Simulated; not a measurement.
Relaxation of C2H5NO2Si (11 atoms, charge 0, multiplicity 1), to a largest force component of 0.015 eV/Å in at most 40 steps.

Method: RKS PBE-D4/STO-3G.

```xyz
11
Properties=species:S:1:pos:R:3
N 2.073 -2.074 0.016
C 0.963 -1.332 0.050
O -0.048 -1.103 -0.846
C -0.587 -0.255 0.142
Si -0.890 1.567 -0.377
O 0.462 -0.527 1.008
H 2.534 -1.914 0.905
H -1.547 -0.701 0.516
H -1.987 1.637 -1.466
H -1.413 2.328 0.778
H 0.305 2.219 -0.930
```

**Question.** Where does it end, and by what steps?

**Answer.** It converged. Limits of this set-up: minimal basis. After 7 steps the energy has fallen by 1.265 eV; O6 moved furthest, 0.14 Å.

```
step  energy less start (eV)  largest force component (eV/Å)  accepted
   0                  0.0000                           7.051       yes
   1                 -1.0819                           2.394       yes
   2                 -1.2512                           0.406       yes
   3                 -1.2522                           0.369       yes
   4                 -1.2638                           0.174       yes
   5                 -1.2650                           0.050       yes
   6                 -1.2652                           0.038       yes
   7                 -1.2652                           0.007       yes
```

```xyz
11
Properties=species:S:1:pos:R:3
N 2.096 -2.054 -0.064
C 1.014 -1.321 0.092
O -0.037 -1.129 -0.883
C -0.696 -0.225 0.143
Si -0.933 1.597 -0.404
O 0.431 -0.471 1.129
H 2.639 -1.955 0.863
H -1.649 -0.696 0.517
H -1.931 1.623 -1.463
H -1.406 2.353 0.745
H 0.336 2.123 -0.879
```

Run time: 18 s on 1 thread of Intel(R) Xeon(R) Platinum 8488C (Sapphire Rapids) (shared host), peak memory 0.17 GiB.
